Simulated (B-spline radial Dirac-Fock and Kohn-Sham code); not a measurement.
# Core and valence levels of Ac⁸⁷⁺

System: the Ac⁸⁷⁺ ion, configuration 1s2; nuclear rms radius 5.6697 fm (A = 227).

Level of theory: Dirac-Fock ΔSCF + Breit + QED; a radial finite-basis atomic code. Correlation and solid-state effects are left out. Energies are counted from the vacuum level.

All terms are in eV, carry their sign (relaxation lowers the binding energy) and add up to the binding energy; ⟨r⟩ is the mean radius of the orbital in the initial state.

| subshell | −ε (Koopmans) | relaxation | Breit | QED | binding energy | ⟨r⟩ (bohr) |
| --- | --- | --- | --- | --- | --- | --- |
| K (1s) | 120468.2 | -2.39 | -294.28 | -232.97 | 119938.5 | 0.014 |

For the deepest level, K (1s), the Breit terms make up -0.245 % of the binding energy, QED -0.194 % and orbital relaxation -0.002 %.

Going to the tabulated ground configuration of the next ion removes an electron from K (1s), computed at 119938.5 eV. NIST lists 119945.7 ± 0.6 eV as the ionisation energy of this species (theoretical), +7.17 eV from the computed value.
